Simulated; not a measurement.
Saddle point of C₂H₉ClSi, singlet (C₂H₇ClSi (C[SiH](C)Cl) + H₂ → C₂H₈Si (C[SiH2]C) + HCl; bonds formed: Si1–H7, Cl2–H6; bonds broken: Si1–Cl2, H6–H7), PBE0-D4/def2-TZVP structure:

Si1  (0.185, 0.070, -0.470)
Cl2  (1.550, 2.215, -0.797)
C3  (-1.116, 1.091, 0.363)
C4  (-0.011, -1.716, 0.076)
H5  (0.301, 0.009, -1.941)
H6  (1.777, 0.744, 0.139)
H7  (1.643, -0.050, 0.484)
H8  (-0.734, 1.478, 1.311)
H9  (-2.001, 0.482, 0.571)
H10  (-1.382, 1.947, -0.256)
H11  (-0.092, -1.818, 1.161)
H12  (-0.932, -2.109, -0.370)
H13  (0.813, -2.343, -0.271)
(Å)

Energies are electronic, without zero-point energy. Barriers and step energies count from the start structure reached by relaxing down the imaginary mode; all methods use the PBE0-D4 structures, on which another method's saddle can fall below an end. Basis: def2-TZVPP, with def2-QZVPP for the basis limit; cores frozen in the correlated methods. B3LYP uses VWN-RPA correlation. Extrapolation: Hartree–Fock as exp(−7.88 √X), correlation as X^−2.97.

```tsv
method	barrier (kcal/mol)	step energy (kcal/mol)
SPW92	41.18	17.05
PBE-D4	?	19.09
BLYP-D4	51.93	19.33
r2SCAN-D4	?	20.65
B97M-V	54.61	19.57
PBE0-D4	51.77	19.39
B3LYP-D4	54.39	19.41
r2SCAN0-D4	53.79	20.53
BHLYP-D4	58.32	19.82
CAM-B3LYP-D4	55.79	18.83
wB97X-V	56.50	19.90
wB97M-V	55.41	20.43
B2PLYP	56.29	19.33
PBE-QIDH	55.32	20.06
RPA on PBE	57.78	18.10
HF	?	19.04
MP2	57.55	21.16
CCSD	59.23	18.43
CCSD(T)	57.53	18.88
```

(1) Fill in the withheld barriers. (Judge from chemistry; the value comes from the calculation.)

No T1 diagnostic of these runs exceeds 0.011.

## Answers

(1) The calculation gives: HF 67.84; PBE-D4 48.29; r2SCAN-D4 51.67 kcal/mol. Each is the energy of the saddle less that of the start structure, by the same method.

For comparison, the barrier by CCSD(T) at an estimated basis limit (MP2 extrapolated from triple and quadruple zeta, plus CCSD(T) − MP2 in triple zeta) is 56.32 kcal/mol.

For scale, one of the runs: CCSD(T)/def2-TZVPP, 272 basis functions, launched by `dft run in.yaml --threads 8 --pin off --events-out ev --progress --plain --max-ram 19148MiB`. Hardware: 8 CPU threads of an AMD EPYC 7R43, shared host. Wall time 68 s; peak host memory 6.9 GiB.
